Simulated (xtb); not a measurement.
C6H5O (3-hydroxyphenyl radical), doublet, at a GFN2-xTB geometry.

The xtb input:
```
$ xtb mol.xyz --gfn 1 --uhf 1 --alpb ether --json

# file mol.xyz
12

O     -2.26745109     0.04900751    -0.04407530
C     -0.90878131     0.00479194    -0.01862883
C     -0.28778686    -1.24945281    -0.08708222
C      1.07058195    -1.27637353    -0.06051965
C      1.88638811    -0.18568950     0.02726349
C      1.25874993     1.05531763     0.09471935
C     -0.12137824     1.14673295     0.07188874
H     -2.56875278     0.96399006     0.00902401
H     -0.89964724    -2.13451201    -0.15727072
H      2.96166543    -0.26373796     0.04460819
H      1.85681909     1.95241617     0.16540174
H     -0.59711732     2.11782365     0.12499382
```

Q: Give the total energy at the level GFN1-xTB with ALPB(ether) (xtb).

A: -19.980054 Ha

Q: Estimate the Mulliken charges in atom order that GFN1-xTB with ALPB(ether) returns for this input.

A: O1 -0.55, C2 0.27, C3 -0.07, C4 -0.06, C5 -0.04, C6 -0.02, C7 -0.11, H8 0.39, H9 0.05, H10 0.04, H11 0.04, H12 0.05
